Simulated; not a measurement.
Species: In23N23H52 rod of 10 cages, charge 0, multiplicity 1, gas phase. Level: PBE-D3(BJ)/def2-SVP. def2 core potentials replace the inner electrons of In. 1 Ha = 27.2114 eV.

| state (all at the geometry of the parent) | total energy (Ha) |
|---|---|
| parent, N electrons | -5661.94935 |
| N − 1 electrons | -5661.73440 |
| N + 1 electrons | -5662.03443 |

The Kohn–Sham HOMO–LUMO gap of the parent is 0.62 eV, and the atom farthest from the centroid lies 11.8 Å from it.

Q: Work out the vertical ionisation energy, the vertical electron affinity and the fundamental gap. Read what the fundamental gap exceeds the Kohn–Sham gap by as a charging energy e²/C, and give C and the radius of a conducting sphere of that capacitance.

A: IE = E(N − 1) − E(N) = 0.21495 Ha = 5.85 eV. EA = E(N) − E(N + 1) = 0.08508 Ha = 2.32 eV. Both are measured against an electron at rest far away. Fundamental gap IE − EA = 3.53 eV. The basis has no diffuse functions, which puts the anion too high, so the affinity is too small and the gap too large. Charging energy U = 3.53 − 0.62 = 2.91 eV. C = e²/U = 0.1602 aF·eV / 2.91 eV = 0.055 aF. A sphere has C = 4πε₀R, so R = 14.40 eV·Å / U = 4.9 Å, against 11.8 Å to the farthest nucleus. The reading is a model: it holds as far as a semilocal functional adds the electron as a classical charge, and a dielectric around the species lowers U.
